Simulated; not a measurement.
Correlation energies from several functionals, in hartree. Species: Se+ [Ar] 3d10 4s2 4p3; B3+ [He]; C4+ [He]. Calculated with a radial shooting solver on a logarithmic mesh with Libxc functionals: non-relativistic Kohn-Sham, r2SCAN, spin-polarised, spherical densities, point nucleus; meta-GGA in the generalised Kohn-Sham scheme. Every spin shell is full or empty, so the densities are truly spherical. Functionals are evaluated on that one density, not self-consistently.

functional      Se+        B3+        C4+
PW92        -2.9858   -0.16270   -0.17292
PZ          -2.9799   -0.16201   -0.17233
Wigner      -1.6820   -0.10596   -0.10709
Chachiyo    -2.9404   -0.15956   -0.16991
PBE         -1.5876  -0.046556  -0.047026
PW91        -1.7252  -0.055411  -0.057087
TPSS        -1.5907  -0.047511  -0.047970
revTPSS     -1.6150  -0.049886  -0.050242
SCAN        -1.5928  -0.042333  -0.042877
B95         -1.9040  -0.060327  -0.063995
Tao-Mo      -1.5157  -0.032287  -0.032622

Run times: 3 timed runs behind this needed 0.11 to 0.25 s of wall time each, on one thread (processor not recorded).
